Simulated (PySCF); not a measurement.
HAlCl2 (SMILES [Cl][AlH][Cl]), singlet, at a GFN2-xTB geometry (such geometries of metal compounds can be far from the true shape).

Here is a job for PySCF.
```python
from pyscf import gto, scf, dft, tdscf

mol = gto.Mole()
mol.atom = '''
    Al   -0.41006117   -0.46267239    0.16435124
    H    -1.38536588   -1.56310960    0.55525033
    Cl    1.44447255   -0.50908263    0.97140246
    Cl   -1.04940425    0.95483855   -1.12974460
'''
mol.basis = '6-31g'
mol.verbose = 3
mol.build()

mf = dft.RKS(mol)
mf.xc = 'pbe0'
mf.kernel()
td = mf.TDA()
td.nstates = 5
td.kernel()
td.analyze()
```

### Question
Estimate the HOMO-LUMO gap that PBE0/6-31G, TDA (PySCF) returns for this input.

### Answer
7.57 eV

### Question
Predict the total energy from PBE0/6-31G, TDA.

### Answer
-1163.0125 Eh

### Question
What is the computed HOMO energy (PBE0/6-31G, TDA)?

### Answer
-9.40 eV

### Question
What excitation energies found does PBE0/6-31G, TDA give?

### Answer
6.16, 6.45, 7.06, 7.50, 7.66 eV

### Question
What number of basis functions does PBE0/6-31G, TDA give?

### Answer
41
